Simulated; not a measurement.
Values are calculated unless marked as measured or tabulated.
Orbital eigenvalues (eV) of the dubnium ion Db10+, [Rn] 5f9, at several levels of relativity; Dirac values are averaged over j with weights 2j + 1. Spin-unpolarised spherical Kohn-Sham, BLYP, point nucleus unless stated (finite: rms radius 5.9599 fm), a radial shooting solver on a logarithmic mesh with Libxc functionals. A level marked "c x" has the speed of light scaled by that factor and shares open shells by 2j + 1; other Dirac levels either fill j = l - 1/2 first or share by 2j + 1.

shell  non-rel.  scalar-rel.  scalar-rel., finite nucleus  Dirac, c x 10  change of magnitude, last against first (%)
3p      -6047.1      -6705.4                      -6706.7        -6053.3                                        +0.10
3d      -5422.2      -5415.0                      -5416.1        -5422.2                                        0.00
4s      -1855.7      -2489.4                      -2479.2        -1859.8                                        +0.22
4p      -1694.1      -1874.5                      -1874.9        -1695.8                                        +0.10
4d      -1390.8      -1382.6                      -1383.0        -1390.8                                        0.00
4f      -965.28      -902.12                      -902.41        -964.69                                        -0.06
5s      -553.42      -730.68                      -727.76        -554.56                                        +0.20
5p      -484.72      -528.85                      -529.00        -485.14                                        +0.09
5d      -360.78      -353.36                      -353.47        -360.72                                        -0.02
5f      -205.24      -188.75                      -188.82        -205.08                                        -0.08
6s      -197.47      -239.97                      -239.24        -197.74                                        +0.14
6p      -173.07      -181.72                      -181.76        -173.16                                        +0.05

Timing: 4 timed runs behind this took 0.19 to 0.26 s of wall time each, on one thread (processor not recorded).
